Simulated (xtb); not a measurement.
xtb input:

```bash
xtb mol.xyz --gfn 2 --sp --chrg 0 --uhf 1
```
mol.xyz:
```
9

C     -0.00953263    -1.32247736    -0.02358579
N      1.17808707    -0.78923991    -0.05071325
C      1.19028304     0.55241191    -0.02686364
C      0.00923401     1.28104891     0.02284694
C     -1.18220549     0.56819856     0.04684923
N     -1.18935146    -0.77348687     0.02284272
H      2.15990767     1.03683707    -0.04812565
H      0.01702336     2.36167784     0.04211947
H     -2.14475383     1.06548048     0.08561955
```

Problem. What final total energy does it print?

Solution. -15.82047 Eh (GFN2-xTB).
